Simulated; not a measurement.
Program: an electronic-structure code. Geometries: PBE0-D4/def2-TZVP. ΔE: electronic, gas phase. CBS: MP2 limit from def2 TZ/QZ plus the TZ coupled-cluster correction, frozen cores. This one scheme is used for every species. DFT in def2-TZVPP. Each species was taken in one conformer, which may not be the lowest. Close contacts that the SMILES don't draw, and that count in the energies: H···B 1.34 Å in `BB[SiH2]O`.

Consider the redistribution: `BB[SiH](O)C=N` + `C[SiH3]` → `BB[SiH2]O` + `C[SiH2]C=N`.

(1) Is it downhill or uphill in electronic energy at CCSD(T)/CBS, and by how much? (An estimate is asked.)

(2) What do these levels give: PBE-D4, r2SCAN-D4, ωB97M-V, B2PLYP, PBE, r2SCAN, PBE0, SCS-MP2/def2-TZVPP, CCSD/def2-TZVPP, CCSD(T)/def2-TZVPP, MP2/def2-QZVPP, SCS-MP2/def2-QZVPP? (Best estimate.)

Largest T1 diagnostic among the species: 0.014.

Answers

(1) The program gave: Nearly level: ΔE = -1.9 kJ/mol.

(2) Computed: PBE-D4 -11.3, r2SCAN-D4 -2.0, ωB97M-V 0.7, B2PLYP 12.3, PBE -11.4, r2SCAN -2.3, PBE0 -3.9, SCS-MP2/def2-TZVPP 6.6, CCSD/def2-TZVPP 16.0, CCSD(T)/def2-TZVPP 3.9, MP2/def2-QZVPP -14.5, SCS-MP2/def2-QZVPP 3.4 kJ/mol.

From PBE to PBE0 (25 % exact exchange), in def2-TZVPP and without D4, ΔE moves by +7.4 kJ/mol. In def2-TZVPP, CCSD(T) changes the Hartree–Fock value by −74.4 kJ/mol (the triples alone add −12.1 kJ/mol) and MP2 changes it by −89.0 kJ/mol.

Wall times of runs on species here (8 to 13 atoms): PBE-D4/def2-TZVPP single point (4 runs), 0.75 to 3.3 s each; B97M-V/def2-TZVPP single point (3 runs), 2.5 to 14 s each; PBE0-D4/def2-TZVP relaxation (4 runs), 2.9 to 77 s each; CCSD(T)/def2-TZVPP single point (4 runs), 3.9 s to 16 min each. They ran on 2 to 4 threads of Arm Neoverse V1 or Arm Neoverse V2. The hosts were shared, and the program was a development build.
